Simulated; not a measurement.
Geometry (Å), basis def2-TZVPD:
```xyz
3

Cu    -0.34364    -0.13853    -0.26356
O      1.11959     0.34009     0.84044
H      1.00872     1.29654     0.91958
```

Output of a run of the program:

```
Functional definition: wB97X-V
integrals: 0.04 GiB planned
773 factors; their error is unknown
integrals: 0.07 GiB planned
166 factors; integrals over basis functions are off by at most 1.0e-4 eV
mean field: 0.54 GiB planned
mean field evaluation 1: about -46685.7373 eV, gradient 9.3e1 eV
mean field evaluation 2: about -46650.3430 eV, gradient 1.8e2 eV
mean field evaluation 4: about -46699.9688 eV, gradient 4.2e0 eV
mean field evaluation 8: about -46700.2328 eV, gradient 3.3e-1 eV
mean field evaluation 16: about -46700.3191 eV, gradient 2.3e-3 eV
mean field -46700.31906644 eV, -1716.2050710786 hartree, gradient 5.7e-5 eV, S^2 0.756000; 0 other end points of the search recorded, 0 dependent functions left out
the calculation of the forces begins
reference -46700.31906656 eV, -1716.2050710829 hartree; 20, 19 occupied and 77, 78 virtual orbitals, 773 factors
Total energy: -46700.31906656 eV, -1716.2050710829 hartree
Atom 0 at    -0.343635    -0.138525    -0.263556 Å, force     0.095008    -0.040292     0.059981 eV/Å
Atom 1 at     1.119587     0.340085     0.840444 Å, force    -0.213689     0.122424    -0.129693 eV/Å
Atom 2 at     1.008722     1.296545     0.919577 Å, force     0.118682    -0.082132     0.069712 eV/Å
Dipole moment:     0.013936     0.210236     0.044240 e Å
```

Q: Write an input that produces this run.

A: This is not unique; one that fits is 
Input:
```yaml
crystal:
  periodic: [false, false, false]
  atoms:
    - {symbol: Cu, position_ang: [-0.34363524, -0.13852505, -0.26355625]}
    - {symbol: O, position_ang: [1.11958749, 0.34008522, 0.84044434]}
    - {symbol: H, position_ang: [1.00872216, 1.29654475, 0.91957655]}
basis:
  gaussian:
    orbitals: def2-TZVPD
hamiltonian:
  xc: {name: wB97X-V}
total_charge: -1
magnetization: {spin_polarized: true, initial_magnetization: 1}
output: {forces: true}
```

The spin state was set by rule; other spins were not relaxed.
